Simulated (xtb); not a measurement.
xtb input (GFN-FF):

```bash
xtb mol.xyz --gfnff --opt tight --chrg 0 --uhf 0
```
mol.xyz:
```
3

Ge    -0.00295088    -0.00102521     0.06606827
H      0.03968345    -1.12074649    -1.07507425
H      0.05474478     1.15355319    -1.03911028
```

Output:

```
-----------------------------------------------------------
     |                   =====================                   |
     |                           x T B                           |
     |                   =====================                   |
     |                         S. Grimme                         |
     |          Mulliken Center for Theoretical Chemistry        |
     |                    University of Bonn                     |
      -----------------------------------------------------------

   xtb is free software: you can redistribute it and/or modify it under
   the terms of the GNU Lesser General Public License as published by
   the Free Software Foundation, either version 3 of the License, or
   (at your option) any later version.

   xtb is distributed in the hope that it will be useful,
   but WITHOUT ANY WARRANTY; without even the implied warranty of
   MERCHANTABILITY or FITNESS FOR A PARTICULAR PURPOSE.  See the
   GNU Lesser General Public License for more details.

   Cite this work as:
   * C. Bannwarth, E. Caldeweyher, S. Ehlert, A. Hansen, P. Pracht,
     J. Seibert, S. Spicher, S. Grimme, WIREs Comput. Mol. Sci., 2020, 11,
     e01493. DOI: 10.1002/wcms.1493

   for GFN2-xTB:
   * C. Bannwarth, S. Ehlert and S. Grimme., J. Chem. Theory Comput., 2019,
     15, 1652-1671. DOI: 10.1021/acs.jctc.8b01176
   for GFN1-xTB:
   * S. Grimme, C. Bannwarth, P. Shushkov, J. Chem. Theory Comput., 2017,
     13, 1989-2009. DOI: 10.1021/acs.jctc.7b00118
   for GFN0-xTB:
   * P. Pracht, E. Caldeweyher, S. Ehlert, S. Grimme, ChemRxiv, 2019, preprint.
     DOI: 10.26434/chemrxiv.8326202.v1
   for GFN-FF:
   * S. Spicher and S. Grimme, Angew. Chem. Int. Ed., 2020, 59, 15665-15673.
     DOI: 10.1002/anie.202004239

   for ALPB and GBSA implicit solvation:
   * S. Ehlert, M. Stahn, S. Spicher, S. Grimme, J. Chem. Theory Comput.,
     2021, 17, 4250-4261. DOI: 10.1021/acs.jctc.1c00471

   for ddCOSMO and CPCM-X implicit solvation:
   * M. Stahn, S. Ehlert, S. Grimme, J. Phys. Chem. A,
     2023, XX, XXXX-XXXX. DOI: 10.1021/acs.jpca.3c04382

   for DFT-D4:
   * E. Caldeweyher, C. Bannwarth and S. Grimme, J. Chem. Phys., 2017,
     147, 034112. DOI: 10.1063/1.4993215
   * E. Caldeweyher, S. Ehlert, A. Hansen, H. Neugebauer, S. Spicher,
     C. Bannwarth and S. Grimme, J. Chem. Phys., 2019, 150, 154122.
     DOI: 10.1063/1.5090222
   * E. Caldeweyher, J.-M. Mewes, S. Ehlert and S. Grimme, Phys. Chem. Chem. Phys.
     2020, 22, 8499-8512. DOI: 10.1039/D0CP00502A

   for sTDA-xTB:
   * S. Grimme and C. Bannwarth, J. Chem. Phys., 2016, 145, 054103.
     DOI: 10.1063/1.4959605

   in the mass-spec context:
   * V. Asgeirsson, C. Bauer and S. Grimme, Chem. Sci., 2017, 8, 4879.
[...]
     iter. time                 ...        0 min,  0.000 sec
 * total energy  :    -0.1934365 Eh     change       -0.3738381E-07 Eh
   gradient norm :     0.0001328 Eh/α   predicted    -0.7236636E-07 (  93.58%)
   displ. norm   :     0.0004729 α      lambda       -0.4271472E-07
   maximum displ.:     0.0004457 α      in ANC's #3, #1, #2, ...

   *** GEOMETRY OPTIMIZATION CONVERGED AFTER 6 ITERATIONS ***

------------------------------------------------------------------------
 total energy gain   :        -0.0052061 Eh       -3.2669 kcal/mol
 total RMSD          :         0.1265501 a0        0.0670 Å
 total power (kW/mol):        -2.2781219 (step)-7530.7907 (real)
------------------------------------------------------------------------

 ANCopt (total)                0 d,  0 h,  0 min,  0.002 sec
 optimizer setup                ...        0 min,  0.000 sec ( 12.226%)
 model hessian                  ...        0 min,  0.000 sec ( 15.440%)
 ANC generation                 ...        0 min,  0.000 sec (  9.974%)
 coordinate transformation      ...        0 min,  0.000 sec (  1.993%)
 single point calculation       ...        0 min,  0.000 sec ( 14.152%)
 optimization log               ...        0 min,  0.000 sec ( 12.640%)
 hessian update                 ...        0 min,  0.000 sec (  0.836%)
 rational function              ...        0 min,  0.000 sec ( 17.242%)

================
 final structure:
================
3
 xtb: 6.7.1 (edcfbbe)
Ge          -0.00069492110139       -0.00024143231946        0.01555886620233
H            0.03901465968323       -1.05179964124041       -1.04872308121231
H            0.05315761141816        1.08382256355988       -1.01495204499003

 Bond Distances (Angstroems)
 ---------------------------
Ge1-H2=1.4967        Ge1-H3=1.4967        H2-Ge1=1.4967        H3-Ge1=1.4967
 Ge H  Rav=1.4967 sigma=0.0000  Rmin=1.4967  Rmax=1.4967     2

 selected bond angles (degree)
 --------------------
H3-Ge1-H2= 91.05

 selected dihedral angles (degree)
 ---------------------------------

           -------------------------------------------------
          |                Final Singlepoint                |
           -------------------------------------------------
         :::::::::::::::::::::::::::::::::::::::::::::::::::::
         ::                     SUMMARY                     ::
         :::::::::::::::::::::::::::::::::::::::::::::::::::::
         :: total energy              -0.193436546068 Eh    ::
         :: gradient norm              0.000132849867 Eh/a0 ::
         ::.................................................::
         :: bond energy               -0.196977784591 Eh    ::
         :: angle energy               0.000006876559 Eh    ::
         :: torsion energy             0.000000000000 Eh    ::
         :: repulsion energy           0.007087283915 Eh    ::
         :: electrostat energy        -0.003073185082 Eh    ::
         :: dispersion energy         -0.000479736869 Eh    ::
         :: HB energy                  0.000000000000 Eh    ::
         :: XB energy                  0.000000000000 Eh    ::
         :: bonded atm energy          0.000000000000 Eh    ::
         :: external energy            0.000000000000 Eh    ::
         :: add. restraining           0.000000000000 Eh    ::
         :: total charge               0.000000000000 e     ::
         :::::::::::::::::::::::::::::::::::::::::::::::::::::

           -------------------------------------------------
          |                Property Printout                |
           -------------------------------------------------

molecular dipole:
                 x           y           z       tot (Debye)
 q only:       -0.009      -0.003       0.211       0.538
           -------------------------------------------------
          |                Geometry Summary                 |
           -------------------------------------------------

      molecular mass/u    :       74.6434317
   center of mass at/Å    :        0.0005685       0.0001975      -0.0127280
  moments of inertia/u·Å² :        0.2156587E+01   0.2299226E+01   0.4455812E+01
rotational constants/cm⁻¹ :        0.7816812E+01   0.7331874E+01   0.3783291E+01

 * 2 selected distances

     #   Z          #   Z                                           value/Å
     1  32 Ge       2   1 H                                       1.4966790 (max)
     1  32 Ge       3   1 H                                       1.4966790 (min)

 * 1 distinct bonds (by element types)

   Z      Z             #   av. dist./Å        max./Å        min./Å
   1 H   32 Ge          2     1.4966790     1.4966790     1.4966790

optimized geometry written to: xtbopt.xyz

           -------------------------------------------------
          | TOTAL ENERGY               -0.193436546068 Eh   |
          | GRADIENT NORM               0.000132849867 Eh/α |
           -------------------------------------------------
########################################################################
[WARNING] Runtime exception occurred
-1- gfnff_setup: Could not read topology file.
########################################################################

------------------------------------------------------------------------
------------------------------------------------------------------------
 total:
 SCF:
 ANC optimizer:
Note: The following floating-point exceptions are signalling: IEEE_UNDERFLOW_FLAG IEEE_DENORMAL
normal termination of xtb
```
